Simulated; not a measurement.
Species: Lr. Configuration: [Rn] 5f14 6d0.75 7s1.25 7p1 (fractional occupations, a model configuration). Calculated with a radial shooting solver on a logarithmic mesh with Libxc functionals: Dirac Kohn-Sham, LDA (Slater exchange, Perdew-Wang correlation), spin-unpolarised, spherical densities, finite nucleus; open shells are shared between the two j in proportion to 2j + 1; Fermi nuclear charge, rms radius 5.95 fm (estimated from 0.836 A^(1/3) + 0.57 fm).

Normalised radial functions P(r) = r R(r) (large component), r in bohr:

r           5f5/2    7p1/2    6d5/2
0.001131   0.0000   0.0060   0.0000
0.001338   0.0000   0.0069   0.0000
0.001583   0.0000   0.0079   0.0000
0.001858   0.0000   0.0091   0.0000
0.002198   0.0000   0.0105   0.0001
0.0026     0.0000   0.0122   0.0001
0.003076   0.0000   0.0142   0.0001
0.003638   0.0000   0.0165   0.0002
0.004304   0.0000   0.0191   0.0003
0.005091   0.0000   0.0222   0.0005
0.006023   0.0001   0.0257   0.0008
0.007124   0.0001   0.0297   0.0013
0.008428   0.0002   0.0339   0.0021
0.00997    0.0004   0.0384   0.0032
0.01179    0.0006   0.0428   0.0049
0.01395    0.0011   0.0466   0.0074
0.0165     0.0020   0.0493   0.0111
0.01952    0.0034   0.0501   0.0164
0.02309    0.0059   0.0478   0.0236
0.0271     0.0099   0.0418   0.0329
0.03206    0.0168   0.0307   0.0453
0.03792    0.0279   0.0142   0.0605
0.04486    0.0454  -0.0069   0.0776
0.05307    0.0722  -0.0305   0.0948
0.06277    0.1115  -0.0523   0.1089
0.07426    0.1666  -0.0663   0.1150
0.08784    0.2393  -0.0662   0.1076
0.1039     0.3283  -0.0473   0.0815
0.1229     0.4266  -0.0103   0.0350
0.1454     0.5191   0.0367  -0.0276
0.172      0.5828   0.0779  -0.0938
0.2035     0.5887   0.0942  -0.1439
0.2407     0.5097   0.0721  -0.1564
0.2847     0.3307   0.0127  -0.1171
0.3368     0.0579  -0.0634  -0.0282
0.3953    -0.2591  -0.1201   0.0819
0.4676    -0.5984  -0.1315   0.1866
0.5531    -0.8810  -0.0798   0.2395
0.6543    -1.0551   0.0202   0.2141
0.774     -1.1008   0.1298   0.1107
0.9156    -1.0327   0.2054  -0.0464
1.083     -0.8878   0.2170  -0.2211
1.281     -0.7081   0.1572  -0.3802
1.516     -0.5283   0.0391  -0.5011
1.793     -0.3700  -0.1116  -0.5736
2.121     -0.2433  -0.2654  -0.5977
2.509     -0.1498  -0.3960  -0.5798
2.968     -0.0858  -0.4848  -0.5301
3.511     -0.0452  -0.5218  -0.4588
4.153     -0.0217  -0.5063  -0.3755
4.912     -0.0093  -0.4462  -0.2891
5.765     -0.0036  -0.3615  -0.2113
6.819     -0.0011  -0.2620  -0.1404
8.067     -0.0003  -0.1694  -0.0849
9.543     -0.0001  -0.0961  -0.0458
11.29     0.0000  -0.0470  -0.0216
13.35     0.0000  -0.0194  -0.0087
15.8      0.0000  -0.0066  -0.0030
18.69     0.0000  -0.0018  -0.0008

5f5/2: eigenvalue -14.950 eV, 1 radial node at r = 0.347 bohr, <r> = 0.978 bohr, 90 % of the charge inside 1.55 bohr. 7p1/2: eigenvalue -2.771 eV, 5 radial nodes at r = 0.0426, 0.128, 0.293, 0.635, 1.59 bohr, <r> = 4.46 bohr, 90 % of the charge inside 6.74 bohr. 6d5/2: eigenvalue -2.589 eV, 3 radial nodes at r = 0.136, 0.351, 0.874 bohr, <r> = 3.07 bohr, 90 % of the charge inside 5.03 bohr.

The calculation behind this needed 0.19 s of wall time on one thread (processor not recorded).
